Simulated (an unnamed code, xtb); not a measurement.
**C5H4O3: which of two isomers lies lower**

We compare a, `CC1=CC(=O)OC1=O`, a singlet, with b, `O=CC1=CC(=O)CO1`, a singlet. Both are isolated molecules in the gas phase, relaxed with PBE0-D3(BJ)/def2-SVP; each stands in its lowest conformer found.

Runs give these differences E(b) − E(a): GFN2-xTB +26.2 kcal/mol; HF/STO-3G +26.0 kcal/mol (at GFN2-xTB geometries); r2SCAN-D4/def2-SVP +34.2 kcal/mol (at GFN2-xTB geometries).

Problem. Estimate E(b) − E(a) at the level CCSD(T)/def2-SVP + ΔMP2/def2-TZVPP.

Solution. Calculated at CCSD(T)/def2-SVP + ΔMP2/def2-TZVPP: E(b) − E(a) = +33.5 kcal/mol, so structure a lies lower.

The same difference at several levels:

```csv
level,geometry,E(b) − E(a) (kcal/mol),departure from the last row (kcal/mol),"job, with rough time for the two"
GFN2-xTB,GFN2-xTB,+26.2,−7.3,optimisation
HF/STO-3G,GFN2-xTB,+26.0,−7.5,"single point, 0.4 s"
r2SCAN-D4/def2-SVP,GFN2-xTB,+34.2,+0.7,"single point, 2.8 s"
PBE0-D3(BJ)/def2-SVP,PBE0-D3(BJ)/def2-SVP,+33.8,+0.3,"optimisation, 26 s"
HF/def2-SVP,PBE0-D3(BJ)/def2-SVP,+34.2,+0.7,part of the CCSD(T) run
MP2/def2-SVP,PBE0-D3(BJ)/def2-SVP,+35.0,+1.5,part of the CCSD(T) run
CCSD(T)/def2-SVP,PBE0-D3(BJ)/def2-SVP,+33.5,0.0,single point
CCSD(T)/def2-SVP + ΔMP2/def2-TZVPP,PBE0-D3(BJ)/def2-SVP,+33.5,,"single point, 50 s"
```

As drawn, both hold the same kinds of bond in the same numbers. Structure a has 1 methyl group, b 0.

The levels shown agree on the order. The largest departure from CCSD(T)/def2-SVP + ΔMP2/def2-TZVPP is that of HF/STO-3G, 7.5 kcal/mol. The last row adds to CCSD(T) the change of the MP2 difference between the two basis sets, here 0.0 kcal/mol.

With thermal terms from frequencies at re-optimised GFN2-xTB minima (ideal gas, soft modes damped towards free rotors, one conformer each, 298.15 K, 1 atm): on the last row, ΔE + ΔZPE = +32.9, ΔH = +32.8, ΔG = +33.1 kcal/mol.

The correlated steps freeze 8 core orbitals. Programs: unnamed code, xtb 6.7.1; the last row on 2 threads of Intel(R) Xeon(R) 6975P-C (Granite Rapids) on a shared host.
